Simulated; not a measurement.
The numbers below are computed, except where a source is named.
All-electron atom: W35+ in [Kr] 4d3.

Level of theory: scalar-relativistic Kohn-Sham, LDA (Slater exchange, VWN5 correlation), spin-unpolarised, spherical densities, finite nucleus; Fermi nuclear charge, rms radius 5.3658 fm (a radial shooting solver on a logarithmic mesh with Libxc functionals).

Energy parts (eV):
| part | energy |
|---|---|
| total | -419944.33 |
| kinetic | 464420.13 |
| electron-nucleus | -978191.52 |
| Hartree | 100766.54 |
| exchange-correlation | -6939.48 |

Orbitals (lengths in bohr, moments of r in powers of bohr):
orbital  occ.  eigenvalue (eV)       <r^4>
1s          2        -70863.15   5.834e-07
2s          2        -13438.44  0.00008756
2p          6        -11942.72  0.00006863
3s          2        -4179.601    0.003091
3p          6        -3735.580    0.003276
3d         10        -3232.378    0.002469
4s          2        -1831.802     0.04970
4p          6        -1669.283     0.05783
4d          3        -1474.263     0.06154

The highest occupied level is 4d at -1474.3 eV. Summed over all electrons, <r^2> = 3.003 bohr^2, which gives a Langevin (diamagnetic) susceptibility term of -2.38 x 10^-6 cm^3/mol. The density falls to 0.001 e/bohr^3 at r = 1.11 bohr. The electron density at the nucleus is 1.511e+06 e/bohr^3 (large components only). For comparison, the ionisation energy in NIST's Atomic Spectra Database is 1512 eV (semi-empirical). In exact Kohn-Sham theory the highest level is minus the ionisation energy, but local and semilocal functionals leave it too shallow, through self-interaction and a potential that decays too fast; potentials with the right tail come closer.

Beside tabulated values, note that spin-unpolarised runs miss the spin-polarisation part of the exchange energy of open shells.

The run behind this took 0.09 s on one thread of Arm Neoverse V2. The host was shared with other jobs, which can slow a run.
